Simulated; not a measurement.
Reactions of C₂H₇BClN, SMILES `CB(Cl)CN`.

Calculated with an electronic-structure code (gas phase, PBE0-D4/def2-TZVP geometries, no zero-point term in ΔE). CCSD(T)/CBS adds triple-zeta CCSD(T) − MP2 to the extrapolated MP2 energy (def2 sets, frozen cores). This one scheme is used for every species. DFT in def2-TZVPP. For Ge outer-core shells are correlated without core-valence functions, which leaves a few kJ/mol of doubt a bond. Scalar relativity is left out up to krypton. Each species was taken in one conformer, which may not be the lowest.

| reaction | PBE-D4 (kcal/mol) | CCSD(T)/CBS(def2) (kcal/mol) |
| --- | --- | --- |
| `CB(Cl)CN` + `C[B-]1(O)OC(C(F)(F)F)=CC(C(F)(F)F)=[O+]1` → `C[B-]1(Cl)OC(C(F)(F)F)=CC(C(F)(F)F)=[O+]1` + `CB(O)CN` | -6.5 | -6.9 |
| `CB(Cl)CN` + H–F → `NCF` + `CBCl` | 9.9 | 12.5 |
| `CB(Cl)CN` + methyl acrylate → `C=CC(=O)OCC` + `NCBCl` | 10.5 | 9.9 |
| `CB(Cl)CN` + H₂ → `CBCl` + CH₃NH₂ | -1.6 | -2.9 |
| `CB(Cl)CN` + `NC(O)(O)F` → `COC(N)(O)F` + `NCBCl` | 24.0 | 23.9 |
| `CB(Cl)CN` + acetic acid → `CB(Cl)OC(C)=O` + CH₃NH₂ | -20.3 | -22.6 |
| `CB(Cl)CN` + `[SiH3]S` → `NCS[SiH3]` + `CBCl` | 12.9 | 13.3 |
| `CB(Cl)CN` + `[CH3][GeH2][CH3]` → `CB(C)Cl` + `[CH3][GeH2][CH2]N` | 1.9 | 1.7 |

Largest T1 diagnostic: 0.015, for `C[B-]1(Cl)OC(C(F)(F)F)=CC(C(F)(F)F)=[O+]1`.

Wall-clock times of runs on species here: PBE0-D4/def2-TZVP vibrational analysis (13 runs), 0.15 s to 4.2 min each. They ran on 2 to 4 threads of various AMD EPYC, Arm Neoverse and Intel Xeon processors (where recorded). Some shared hosts; development build.
